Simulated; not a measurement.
Species: Ce IV. Configuration: [Xe] 4f1. All-electron calculation, Dirac Kohn-Sham, exchange-only LDA, spin-unpolarised, spherical densities, finite nucleus; open shells are shared between the two j in proportion to 2j + 1; Fermi nuclear charge, rms radius 4.8771 fm. Program: a radial shooting solver on a logarithmic mesh with Libxc functionals.

X-ray form factor f0, the Fourier transform of the density (f0(0) = 55):

sin(theta)/lambda (1/angstrom)  f0 (electrons)
0.05                                    54.302
0.1                                     52.360
0.15                                    49.558
0.2                                     46.356
0.25                                    43.142
0.3                                     40.154
0.4                                     35.123
0.5                                     31.122
0.6                                     27.770
0.8                                     22.478
1                                       18.891
1.25                                    15.986
1.5                                     13.754
2                                        9.860

Run time: the run behind this took 0.18 s of wall time on one thread (processor not recorded).
